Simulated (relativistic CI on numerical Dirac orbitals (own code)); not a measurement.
**Radial parameters of Fm⁴⁺**

Computed by Dirac-Coulomb-Breit CI, separate exchange-only KLI orbitals for each configuration, model QED, valence Slater integrals scaled by 0.85, P86 correlation energy added to each configuration (own radial code, finite nucleus).

Slater integrals F^k, G^k are unscaled and averaged over j, outside the closed core [Xe] 4f14 5d10; ζ comes from projecting the Hamiltonian with its Breit term on Σ l·s of the shell.

- 5f10.6s2.6p6: F^2(5f,5f) = 97008, F^4(5f,5f) = 63653, F^6(5f,5f) = 46853, ζ(5f) = 4596.2 cm⁻¹; <r>(5f) = 1.029, <r^2>(5f) = 1.261 (bohr units).
- 5f9.6s2.6p6.7s: F^2(5f,5f) = 100040, F^4(5f,5f) = 65888, F^6(5f,5f) = 48590, ζ(5f) = 4829.3, G^3(5f,7s) = 5575.6 cm⁻¹; <r>(5f) = 1.002, <r^2>(5f) = 1.189, <r>(7s) = 2.702, <r^2>(7s) = 8.083 (bohr units).
- 5f12.6s2.6p4: F^2(5f,5f) = 93691, F^4(5f,5f) = 61242, F^6(5f,5f) = 44987, ζ(5f) = 4118.9, F^2(6p,6p) = 70715, F^2(5f,6p) = 65234, G^2(5f,6p) = 41988, G^4(5f,6p) = 31218, ζ(6p) = 88511 cm⁻¹; <r>(5f) = 1.061, <r^2>(5f) = 1.348, <r>(6p) = 1.514, <r^2>(6p) = 2.578 (bohr units).

Averages of the first 10 configurations, taken without configuration mixing, which lowers the lowest level and can move excited configurations by several eV; other configurations of the list can lie among them:

| Configuration | Parity | States | Average energy above the lowest level (eV) |
| --- | --- | --- | --- |
| 5f10.6s2.6p6 | even | 1001 | 6.7 |
| 5f9.6s2.6p6.7s | odd | 4004 | 25.8 |
| 5f12.6s2.6p4 | even | 1365 | 48.7 |
| 5f11.6s2.6p5 | even | 2184 | 27.1 |
| 5f9.6s2.6p6.8s | odd | 4004 | 43.8 |
| 5f8.6s2.6p6.7s2 | even | 3003 | 51.0 |
| 5f12.6p6 | even | 91 | 126.5 |
| 5f11.6s.6p6 | odd | 728 | 66.0 |
| 5f12.6s.6p5 | odd | 1092 | 85.9 |
| 5f9.6s.6p6.7s2 | odd | 4004 | 108.5 |

The calculation behind this needed 2.2 s of wall time on one thread (processor not recorded).
